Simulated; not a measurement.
Cartesian coordinates (Å):
```xyz
24

Si     0.2112    -0.5712    -0.3518
Si     0.1028    -2.6080    -2.3683
Si    -1.8570    -0.5275    -2.3430
Si    -1.8811    -2.5370    -0.3118
O      1.0270    -1.6213    -1.3807
O     -0.8045     0.3205    -1.3570
O     -0.8270    -1.5545     0.5386
O     -2.7466    -1.5075    -1.3132
O     -0.9164    -3.4493    -1.3362
O     -0.8940    -1.5732    -3.2326
H      0.9053    -3.4834    -3.2251
H     -2.6930     0.3365    -3.1791
H     -2.7370    -3.3544     0.5506
C      1.2903     0.4839     0.7007
C      0.4853     1.4808     1.5622
C      1.3681     2.3400     2.4215
C      1.4532     3.6704     2.3479
H      1.9947     1.0227     0.0446
H      1.9013    -0.1804     1.3363
H     -0.1365     2.1167     0.9112
H     -0.2115     0.9116     2.2035
H      1.9929     1.8038     3.1484
H      2.1226     4.2391     2.9987
H      0.8498     4.2418     1.6345
```
Charge 0, spin multiplicity 1.

### Question
Estimate the total energy, HOMO and dipole moment that CAM-B3LYP-D3(BJ)/def2-SVP // B3LYP-D3(BJ)/def2-SVP returns for this input.

### Answer

```json
{
 "total_energy": "-1767.3120 Ha",
 "HOMO": "-8.83 eV",
 "dipole_moment": "0.188 e·Å"
}
```
